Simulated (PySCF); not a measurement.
acetylene (C$_{2}$H$_{2}$), singlet, geometry from GFN2-xTB. Base run: DF-B3LYP/def2-TZVPD in PySCF.

PySCF was given this input:
```python
from pyscf import gto, scf, dft
import numpy

mol = gto.M(
    atom='''
C    -0.00000000   -0.00000000   -0.59686216
C     0.00000000    0.00000000    0.59686216
H     0.00000000    0.00000000    1.64657465
H    -0.00000000   -0.00000000   -1.64657465
''',
    basis='def2-tzvpd',
    verbose=4,
)
print('smallest overlap eigenvalue', numpy.linalg.eigvalsh(mol.intor('int1e_ovlp'))[0])

mf = dft.RKS(mol)
mf.xc = 'b3lyp'
mf = mf.density_fit(auxbasis='def2-universal-jkfit')
mf.kernel()
```

Variants of this job, named by their change (each remove_linear_dep_ row calls `scf.addons.remove_linear_dep_` with both `threshold` and `lindep` set to the value shown):

| change | ΔE vs base (µEh) | basis functions | orbitals kept | SCF cycles | outcome |
|---|---|---|---|---|---|
| base | 0.0 | 92 | 92 | 6 | converged |
| remove_linear_dep_ threshold = 1e-8 | 0.0 | 92 | 92 | 6 | converged |
| remove_linear_dep_ threshold = 1e-4 | - | 92 | - | 50 | not converged |
| remove_linear_dep_ threshold = 1e-6 | 0.0 | 92 | 92 | 6 | converged |
| remove_linear_dep_ threshold = 1e-5 | - | 92 | - | 50 | not converged |
| remove_linear_dep_ threshold = 1e-3 | - | 92 | - | 50 | not converged |
| cart = on | -975 | 104 | 103 | 6 | converged |
| remove_linear_dep_ threshold = 1e-2 | - | 92 | - | 50 | not converged |
